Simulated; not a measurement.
Reactions of CH$_{7}$BOSi (`B[SiH2]OC`).

Computed with an electronic-structure code on PBE0-D4/def2-TZVP structures; ΔE is electronic, products minus reactants. CCSD(T)/CBS is the MP2 limit (def2-TZVPP, def2-QZVPP) plus CCSD(T) − MP2 in def2-TZVPP, frozen cores. This one scheme is used for every species. Functionals use def2-TZVPP. def2 core potentials past Kr. For Sb, Ta outer-core shells are correlated without core-valence functions, which leaves a few kJ/mol of doubt a bond. One conformer a species, not always the lowest. Close contacts that the SMILES don't draw, and that count in the energies: H···B 1.38 Å in `B[SiH2][SbH][CH3]`.

| reaction | B2PLYP (kcal/mol) | CCSD/CBS(def2) (kcal/mol) | HF/CBS(def2) (kcal/mol) | PBE-D4 (kcal/mol) | CCSD(T)/CBS(def2) (kcal/mol) |
| --- | --- | --- | --- | --- | --- |
| `B[SiH2]OC` + `OC[SiH2]Cl` → `BOC[SiH2]Cl` + `CO[SiH3]` | -42.9 | -40.9 | -43.4 | -38.9 | -41.1 |
| `B[SiH2]OC` + `O[SiH3]` → `BO[SiH3]` + `CO[SiH3]` | -40.6 | -38.9 | -42.3 | -36.7 | -39.0 |
| `B[SiH2]OC` + `[NH]=[Ta]([NH2])([NH2])[NH2]` → `C[N]=[Ta]([NH2])([NH2])[NH2]` + `B[SiH2]O` | -8.3 | -7.6 | -4.9 | -8.7 | -8.1 |
| `B[SiH2]OC` + `CN[BH][AlH2]` → `CO[SiH2][BH][AlH2]` + `BNC` | -4.4 | -4.6 | -4.3 | -5.5 | -4.5 |
| `B[SiH2]OC` + `O[SiH]([SiH3])P` → `B[SiH](O)[SiH3]` + `CO[SiH2]P` | -0.2 | 0.1 | 1.0 | -1.2 | -0.2 |
| `B[SiH2]OC` + `OBF` → `B[SiH2]OBF` + CH₃OH | 0.9 | 0.4 | -0.5 | 1.5 | 0.6 |
| `B[SiH2]OC` + `[CH3][SbH][CH2]N` → `B[SiH2][SbH][CH3]` + `COCN` | 6.8 | 8.2 | 24.0 | -5.2 | 5.0 |
| `B[SiH2]OC` → `BOC` + `[SiH2]` | 33.3 | 35.0 | 33.4 | 34.9 | 35.3 |
| `B[SiH2]OC` + `CBC(O)F` → `B[SiH2]C(O)F` + `CBOC` | -12.8 | -12.0 | -9.6 | -14.7 | -12.7 |
| `B[SiH2]OC` + `N[SiH2]CF` → `B[SiH](F)OC` + `C[SiH2]N` | -62.9 | -64.1 | -63.7 | -58.5 | -63.8 |

Largest T1 diagnostic: 0.018, for `[NH]=[Ta]([NH2])([NH2])[NH2]`.

Wall times of runs on species here (3 to 15 atoms): PBE-D4/def2-TZVPP single point (29 runs), 0.3 to 12 s each on 2 to 4 threads, plus one NVIDIA H100 GPU for 2 of the runs; PBE0-D4/def2-TZVP vibrational analysis (21 runs), 0.9 s to 3.1 min each on 2 to 4 threads, plus one NVIDIA H100 GPU for one of the runs. They ran on various AMD EPYC, Arm Neoverse and Intel Xeon processors (where recorded). Some hosts and some GPUs were shared, and the program was a development build.
